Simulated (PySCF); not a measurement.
## Diatomic cations of O with the halogens

PBE with double-zeta basis sets in PySCF, for the lowest determinant that a PBE0 search found; no spin–orbit coupling. De refers to high-spin ground-configuration atoms (the charge goes to the atom of lower measured ionisation energy or higher electron affinity, which is not always the lowest computed limit). A positive dipole points towards O; it is taken about the centre of mass and depends on that origin.

```csv
M,basis,charged atom,state (unpaired electrons),Re (Å),ωe (cm⁻¹),De (eV),μ (D)
F,def2-SVP,O+,triplet (π ↑↑),1.238,1346,4.72,0.65
I,def2-SVP,I+,triplet (π ↑↑),1.865,753,3.99,-1.62
At,def2-SVP,At+,triplet (π ↑↑),1.974,694,n/a,-1.77
```

The shortest bond is that of OF⁺ (1.238 Å), the longest that of AtO⁺ (1.974 Å).

Down a group the atoms grow and get heavier, so bonds lengthen and wavenumbers fall; this series shows no clear exception.

Spin–orbit coupling is left out, which matters for elements this heavy, above all for dissociation energies. For an ion De counts to the pair picked by the measured ionisation energies or electron affinities, which need not be the lowest pair at this level. States were picked by a PBE0 search and need not be the measured ground states.
